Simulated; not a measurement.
Input and output for `CC[N](C)[Sn]([Cl])([Cl])[N](C)CC`.

```yaml
crystal:
  periodic: [false, false, false]
  atoms:
    - {symbol: C, position_ang: [-0.779287, 2.003495, -0.942234]}
    - {symbol: C, position_ang: [-1.041991, 2.245839, 0.527289]}
    - {symbol: N, position_ang: [-0.720759, 1.104193, 1.367924]}
    - {symbol: C, position_ang: [-1.112512, 1.315854, 2.747830]}
    - {symbol: Sn, position_ang: [1.023330, 0.167671, 1.037445]}
    - {symbol: Cl, position_ang: [2.813978, 1.617216, 0.681948]}
    - {symbol: Cl, position_ang: [1.525380, -1.035505, 2.976442]}
    - {symbol: N, position_ang: [0.958346, -1.025074, -0.561996]}
    - {symbol: C, position_ang: [2.199550, -1.641443, -0.984085]}
    - {symbol: C, position_ang: [-0.207885, -1.891919, -0.656333]}
    - {symbol: C, position_ang: [-0.628632, -2.144865, -2.094217]}
    - {symbol: H, position_ang: [0.283968, 1.852022, -1.154014]}
    - {symbol: H, position_ang: [-1.323804, 1.127134, -1.299387]}
    - {symbol: H, position_ang: [-1.098069, 2.869133, -1.525964]}
    - {symbol: H, position_ang: [-0.507209, 3.151465, 0.856787]}
    - {symbol: H, position_ang: [-2.111040, 2.453815, 0.671395]}
    - {symbol: H, position_ang: [-2.202087, 1.428626, 2.797125]}
    - {symbol: H, position_ang: [-0.837922, 0.461611, 3.367313]}
    - {symbol: H, position_ang: [-0.664702, 2.217676, 3.190788]}
    - {symbol: H, position_ang: [3.035282, -0.954990, -0.833496]}
    - {symbol: H, position_ang: [2.418300, -2.574569, -0.443494]}
    - {symbol: H, position_ang: [2.166240, -1.873029, -2.053359]}
    - {symbol: H, position_ang: [-0.025485, -2.855051, -0.152771]}
    - {symbol: H, position_ang: [-1.039585, -1.414922, -0.126864]}
    - {symbol: H, position_ang: [0.137661, -2.684233, -2.654026]}
    - {symbol: H, position_ang: [-1.538638, -2.749244, -2.118200]}
    - {symbol: H, position_ang: [-0.824130, -1.201208, -2.608150]}
basis:
  gaussian: {orbitals: x2c-TZVPPall}
hamiltonian: {xc: {name: PBE0}, dispersion: d3bj}
output: {forces: true}
```

```sh
$ dft run in.yaml --threads 11 --pin off --events-out ev --progress --plain --max-ram 174080MiB --backend cuda --devices 0, --max-vram 75GiB
```

It prints (some lines left out):

```
Functional definition: PBE0
3610 factors; their error is unknown
mean field evaluation 1: about -202620.9176 eV, gradient 9.8e1 eV
mean field evaluation 2: about -202577.3786 eV, gradient 1.7e2 eV
mean field evaluation 4: about -202642.6258 eV, gradient 8.6e0 eV
mean field evaluation 8: about -202642.7750 eV, gradient 3.4e-1 eV
mean field evaluation 16: about -202643.2270 eV, gradient 6.6e-4 eV
mean field -202643.22702735 eV, -7447.0012367425 hartree, gradient 1.7e-5 eV, S^2 0.000000; 0 other end points of the search recorded, 0 dependent functions left out
reference -202643.22707699 eV, -7447.0012385666 hartree; 75, 75 occupied and 541, 541 virtual orbitals, 3610 factors
Total energy: -202644.03061002 eV, -7447.0307678608 hartree
Relativity: scalar
Atom 0 at    -0.779287     2.003495    -0.942234 Å, force     0.000829    -0.000894    -0.024391 eV/Å
Atom 1 at    -1.041991     2.245839     0.527289 Å, force    -0.019501     0.026705     0.018885 eV/Å
Atom 2 at    -0.720759     1.104193     1.367924 Å, force    -0.062388     0.033298     0.010645 eV/Å
Atom 3 at    -1.112512     1.315854     2.747830 Å, force    -0.012796     0.008498     0.019471 eV/Å
Atom 4 at     1.023330     0.167671     1.037445 Å, force     0.034926     0.014626     0.026781 eV/Å
Atom 5 at     2.813978     1.617216     0.681948 Å, force     0.024460     0.021686    -0.008889 eV/Å
Atom 6 at     1.525380    -1.035505     2.976442 Å, force     0.004041    -0.017402     0.026843 eV/Å
Atom 7 at     0.958346    -1.025074    -0.561996 Å, force    -0.004523    -0.048068    -0.061154 eV/Å
Atom 8 at     2.199550    -1.641443    -0.984085 Å, force     0.016101    -0.017115    -0.011897 eV/Å
Atom 9 at    -0.207885    -1.891919    -0.656333 Å, force    -0.007133    -0.016390     0.013235 eV/Å
Atom 10 at    -0.628632    -2.144865    -2.094217 Å, force    -0.010787    -0.005840    -0.020172 eV/Å
Atom 11 at     0.283968     1.852022    -1.154014 Å, force    -0.024697    -0.002711     0.010947 eV/Å
Atom 12 at    -1.323804     1.127134    -1.299387 Å, force     0.018215     0.021416     0.011646 eV/Å
Atom 13 at    -1.098069     2.869133    -1.525964 Å, force     0.010404    -0.024165     0.015565 eV/Å
Atom 14 at    -0.507209     3.151465     0.856787 Å, force    -0.012107    -0.026796    -0.009482 eV/Å
Atom 15 at    -2.111040     2.453815     0.671395 Å, force     0.029588    -0.005447    -0.002378 eV/Å
Atom 16 at    -2.202087     1.428626     2.797125 Å, force     0.027710    -0.001286    -0.002644 eV/Å
Atom 17 at    -0.837922     0.461611     3.367313 Å, force    -0.002030     0.020288    -0.019907 eV/Å
Atom 18 at    -0.664702     2.217676     3.190788 Å, force    -0.011049    -0.024850    -0.012494 eV/Å
Atom 19 at     3.035282    -0.954990    -0.833496 Å, force    -0.025682    -0.013342     0.000173 eV/Å
Atom 20 at     2.418300    -2.574569    -0.443494 Å, force    -0.006957     0.025435    -0.014724 eV/Å
Atom 21 at     2.166240    -1.873029    -2.053359 Å, force    -0.001531     0.004312     0.028503 eV/Å
Atom 22 at    -0.025485    -2.855051    -0.152771 Å, force    -0.003330     0.027149    -0.013500 eV/Å
Atom 23 at    -1.039585    -1.414922    -0.126864 Å, force     0.023800    -0.006707    -0.013707 eV/Å
Atom 24 at     0.137661    -2.684233    -2.654026 Å, force    -0.017098     0.017048     0.017264 eV/Å
Atom 25 at    -1.538638    -2.749244    -2.118200 Å, force     0.024765     0.016207    -0.001305 eV/Å
Atom 26 at    -0.824130    -1.201208    -2.608150 Å, force     0.006766    -0.025654     0.016685 eV/Å
Dipole moment:    -0.518340    -0.015988    -0.335680 e Å
```

It took 9 s on 11 threads of an AMD EPYC 7R13 on a shared host and a whole NVIDIA H100 80 GB, with 1.8 GiB of host memory at the peak.
